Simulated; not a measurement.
Problem. All-electron atom: the polonium ion Po61+ in [Ar] 3d5. Calculated with a radial shooting solver on a logarithmic mesh with Libxc functionals: Dirac Kohn-Sham, BLYP, spin-unpolarised, spherical densities, finite nucleus; open shells fill j = l - 1/2 first; Fermi nuclear charge, rms radius 5.5628 fm.

Spin-orbit splittings of the eigenvalues, e(l+1/2) - e(l-1/2), with zeta = 2 splitting/(2l+1) and mean radii in bohr:

| shell | occ. | splitting (eV) | zeta (eV) | <r> j=l-1/2 | <r> j=l+1/2 |
|---|---|---|---|---|---|
| 2p | 6 | 2481 | 1654 | 0.05264 | 0.06166 |
| 3p | 6 | 617.7 | 411.8 | 0.1514 | 0.1658 |
| 3d | 5 | ? | ? | 0.1424 | 0.1468 |

Estimate the 3d splitting.

Solution. 136.2 eV (zeta = 54.48 eV).

Time and hardware: the calculation behind this took 0.06 s on one thread (processor not recorded).
